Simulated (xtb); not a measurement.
Cl2In, doublet, at a GFN2-xTB geometry (such geometries of metal compounds can be far from the true shape) (the spin is typed, not shown lowest).

The xtb input:
```
$ xtb mol.xyz --gfn 2 --uhf 1 --etemp 5000 --json

# file mol.xyz
3

In     0.34757531    -0.02025724     0.39100460
Cl     1.00831653     0.38636565    -1.88660393
Cl    -2.01015125    -0.32797714     0.75959066
```

**Question.** Give the total energy (a free energy at this electronic temperature) at the level xtb with GFN2-xTB.

**Answer.** -10.4307 Eh

**Question.** What is the computed dipole moment (GFN2-xTB)?

**Answer.** 1.95 D

**Question.** Give the partial charges in atom order at the level GFN2-xTB.

**Answer.** In1 0.31, Cl2 -0.16, Cl3 -0.16
